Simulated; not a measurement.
Reactions of `[CH3][GeH2][O]C=S`.

Calculated with an electronic-structure code (gas phase, PBE0-D4/def2-TZVP geometries, no zero-point term in ΔE). CCSD(T)/CBS is the MP2 limit (def2-TZVPP, def2-QZVPP) plus CCSD(T) − MP2 in def2-TZVPP, frozen cores. This one scheme is used for every species. Functionals use def2-TZVPP. For Br, Ge outer-core shells are correlated without core-valence functions, which leaves a few kJ/mol of doubt a bond. Scalar relativity is left out up to krypton. One conformer a species, not always the lowest.

| reaction | B2PLYP (eV) | CCSD(T)/CBS(def2) (eV) |
| --- | --- | --- |
| `[CH3][GeH2][O]C=S` + HBr → `[CH3][GeH2][Br]` + `OC=S` | -0.50 | -0.51 |
| `[CH3][GeH2][O]C=S` + `C=C([SiH3])SC` → `C[S][GeH2][CH3]` + `C=C([SiH3])OC=S` | 0.31 | 0.31 |
| `[CH3][GeH2][O]C=S` + CH₃SH → `C[S][GeH2][CH3]` + `OC=S` | -0.04 | -0.10 |
| `[CH3][GeH2][O]C=S` + `CC[SiH2]O` → `C[CH2][GeH2][CH3]` + `O[SiH2]OC=S` | -0.50 | -0.54 |
| `[CH3][GeH2][O]C=S` + H–F → `[CH3][GeH2][F]` + `OC=S` | -0.30 | -0.21 |
| `[CH3][GeH2][O]C=S` + `O=C(O)CS` → `[CH3][GeH2][C](=O)O` + `S=COCS` | 1.13 | 1.13 |
| `[CH3][GeH2][O]C=S` + CH₃NH₂ → `C[NH][GeH2][CH3]` + `OC=S` | 0.44 | 0.39 |
| `[CH3][GeH2][O]C=S` + `N#CC=O` → `[CH3][GeH2][C]#N` + `O=COC=S` | -0.30 | -0.32 |

Largest T1 diagnostic: 0.018, for `O=COC=S`.

Wall-clock times of runs on species here (2 to 14 atoms): PBE0-D4/def2-TZVPP single point (21 runs), 0.15 to 4.9 s each; CCSD(T)/def2-TZVPP single point (21 runs), 0.25 s to 6.6 min each. They ran on 2 to 4 threads of various AMD EPYC, Arm Neoverse and Intel Xeon processors (where recorded). Some hosts were shared, and the program was a development build.
